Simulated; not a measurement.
input.yaml

```yaml
crystal:
  periodic: [false, false, false]
  atoms:
    - { symbol: B, position_ang: [0.0, 0.0, 0.0] }
    - { symbol: "N", position_ang: [0.0, 0.0, 1.9] }
    - { symbol: H, position_ang: [-0.877, -0.2713, 2.43] }
    - { symbol: H, position_ang: [0.877, 0.2713, 2.43] }
    - { symbol: O, position_ang: [1.2211, 0.0, -0.705] }
    - { symbol: H, position_ang: [1.5209, -0.9519, -0.8599] }
    - { symbol: F, position_ang: [-1.1431, 0.0, -0.66] }
    - { symbol: O, position_ang: [-0.2139, 1.6086, 0.5392] }
    - { symbol: H, position_ang: [-1.1525, 1.9139, 0.3252] }
    - { symbol: H, position_ang: [-0.1432, 1.0772, 1.5734] }
basis:
  gaussian: { orbitals: "6-31G*" }
hamiltonian:
  xc: hf
relax:
  f_tol: 0.15
  max_steps: 25
  restrain:
    - { distance: [0, 7], at: 1.41, k: 30.0 }
    - { distance: [9, 1], at: 1.06, k: 30.0 }
    - { distance: [0, 1], at: 2.75, k: 30.0 }
    - { distance: [9, 7], at: 2.21, k: 30.0 }
```

Launched with:

```bash
$ dft run input.yaml --threads 1 --pin off --max-ram 2048MiB --backend cpu --events-out ev --progress --plain --runs-dir out
```

Hardware: 1 thread of Arm Neoverse V2, with other jobs on the host.

Task: Roughly how long does this run take, and how much memory?

Result: 20 s, with a peak of 0.15 GiB, for 10 ionic steps.
